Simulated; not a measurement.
Lv5+, configuration [Hg] 5f14 6p(1/2: 2, 3/2: 3) 6d10 7s2 (not the ground configuration). Method: Dirac Kohn-Sham, relativistic LDA (MacDonald-Vosko exchange, VWN5 correlation), spin-unpolarised, spherical densities, finite nucleus; Fermi nuclear charge, rms radius 6.12 fm (estimated from 0.836 A^(1/3) + 0.57 fm); computed with a radial shooting solver on a logarithmic mesh with Libxc functionals.

Normalised radial functions P(r) = r R(r) (large component), r in bohr:

r            5f7/2    7s1/2
0.0006748   0.0000   0.0685
0.0007856   0.0000   0.0732
0.0009146   0.0000   0.0779
0.001065    0.0000   0.0825
0.00123     0.0000   0.0867
0.001431    0.0000   0.0908
0.001666    0.0000   0.0944
0.00194     0.0000   0.0972
0.002259    0.0000   0.0990
0.002608    0.0000   0.0995
0.003037    0.0000   0.0985
0.003535    0.0000   0.0953
0.004115    0.0000   0.0896
0.004753    0.0000   0.0815
0.005533    0.0001   0.0696
0.006441    0.0001   0.0540
0.007499    0.0002   0.0344
0.00873     0.0004   0.0110
0.01008     0.0007  -0.0142
0.01174     0.0011  -0.0432
0.01366     0.0019  -0.0727
0.01591     0.0033  -0.1004
0.01837     0.0055  -0.1219
0.02139     0.0092  -0.1355
0.0249      0.0151  -0.1358
0.02898     0.0247  -0.1187
0.03374     0.0395  -0.0822
0.03897     0.0607  -0.0303
0.04536     0.0937   0.0374
0.05281     0.1409   0.1078
0.06148     0.2061   0.1649
0.071       0.2868   0.1899
0.08266     0.3921   0.1704
0.09623     0.5135   0.0976
0.112       0.6394  -0.0178
0.1304      0.7492  -0.1449
0.1506      0.8123  -0.2343
0.1753      0.8038  -0.2513
0.2041      0.6889  -0.1647
0.2376      0.4512   0.0089
0.2744      0.1202   0.1966
0.3195     -0.3039   0.3322
0.3719     -0.7396   0.3264
0.433      -1.1073   0.1572
0.5041     -1.3384  -0.1182
0.5821     -1.3999  -0.3701
0.6777     -1.3069  -0.5066
0.789      -1.0957  -0.4367
0.9185     -0.8286  -0.1690
1.061      -0.5780   0.1901
1.235      -0.3561   0.5642
1.438      -0.1958   0.8267
1.674      -0.0951   0.9199
1.948      -0.0402   0.8481
2.25       -0.0154   0.6760
2.619      -0.0047   0.4555
3.049      -0.0011   0.2596
3.55       -0.0002   0.1232
4.1        0.0000   0.0504
4.773      0.0000   0.0157
5.556      0.0000   0.0038

5f7/2: eigenvalue -177.84 eV, 1 radial node at r = 0.287 bohr, <r> = 0.647 bohr, 90 % of the charge inside 0.966 bohr. 7s1/2: eigenvalue -70.443 eV, 6 radial nodes at r = 0.00931, 0.0418, 0.110, 0.236, 0.474, 0.985 bohr, <r> = 1.80 bohr, 90 % of the charge inside 2.52 bohr.

The run behind this took 0.27 s of wall time on one thread (processor not recorded).
